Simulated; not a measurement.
Start from `C[N](C)[Hf]([Cl])([Cl])[CH2][Si](C)(C)C` and change one atom or group to get `CC[N](CC)[Hf]([Cl])([Cl])[N](C)C`.

PBE0-D4/def2-TZVP geometries, multiplicity 1. Each molecule was computed in one conformer, which needn't be the lowest.

Elements past krypton have def2 core potentials.

```json
{"property": "HOMO–LUMO gap (B3LYP/def2-TZVPP) / eV", "`C[N](C)[Hf]([Cl])([Cl])[CH2][Si](C)(C)C`": "5.55"}
{"property": "HOMO–LUMO gap (PBE/def2-TZVPP) / eV", "`C[N](C)[Hf]([Cl])([Cl])[CH2][Si](C)(C)C`": "3.83"}
{"property": "HOMO–LUMO gap (PBE0/def2-TZVPP) / eV", "`C[N](C)[Hf]([Cl])([Cl])[CH2][Si](C)(C)C`": "5.97"}
{"property": "size of the dipole moment (ωB97M-V/def2-TZVPP) / D", "`C[N](C)[Hf]([Cl])([Cl])[CH2][Si](C)(C)C`": "2.74"}
{"property": "HOMO energy (PBE/def2-TZVPP) / eV", "`C[N](C)[Hf]([Cl])([Cl])[CH2][Si](C)(C)C`": "-5.75"}
{"property": "LUMO energy (PBE/def2-TZVPP) / eV", "`C[N](C)[Hf]([Cl])([Cl])[CH2][Si](C)(C)C`": "-1.92"}
```

(1) Give the same properties after the change, and the shifts. (An estimate is asked.)

Answers

(1) The calculation gave: 
```json
{"property": "HOMO–LUMO gap (B3LYP/def2-TZVPP) / eV", "`CC[N](CC)[Hf]([Cl])([Cl])[N](C)C`": "5.63", "shift": "0.08"}
{"property": "HOMO–LUMO gap (PBE/def2-TZVPP) / eV", "`CC[N](CC)[Hf]([Cl])([Cl])[N](C)C`": "3.91", "shift": "0.08"}
{"property": "HOMO–LUMO gap (PBE0/def2-TZVPP) / eV", "`CC[N](CC)[Hf]([Cl])([Cl])[N](C)C`": "6.04", "shift": "0.07"}
{"property": "size of the dipole moment (ωB97M-V/def2-TZVPP) / D", "`CC[N](CC)[Hf]([Cl])([Cl])[N](C)C`": "3.76", "shift": "1.02"}
{"property": "HOMO energy (PBE/def2-TZVPP) / eV", "`CC[N](CC)[Hf]([Cl])([Cl])[N](C)C`": "-5.48", "shift": "0.27"}
{"property": "LUMO energy (PBE/def2-TZVPP) / eV", "`CC[N](CC)[Hf]([Cl])([Cl])[N](C)C`": "-1.57", "shift": "0.35"}
```

With PBE0 the HOMO rises by 0.28 eV and the LUMO rises by 0.34 eV, so the gap widens by about 0.06 eV. PBE moves the HOMO by 0.27 eV and ωB97M-V by 0.28 eV. Dipoles are sizes alone; their direction can turn.

B3LYP here is the variant with VWN-RPA as its local correlation; programs differ in this.

Positive LUMOs are unbound, so they and the gaps depend on the basis.

Wall-clock times of runs on species here (27 to 28 atoms): PBE0-D4/def2-TZVPP single point (2 runs), 2.1 to 2.7 s each; B97M-V/def2-TZVPP single point (2 runs), 3.1 to 4 s each; wB97M-V/def2-TZVPP single point (2 runs), 4.1 to 5 s each; PBE0-D4/def2-TZVP relaxation (2 runs), 36 to 46 s each. They ran on one NVIDIA H100 GPU, with 11 threads of AMD EPYC 7R13. The hosts were shared, so the times are rough. The program was a development build.
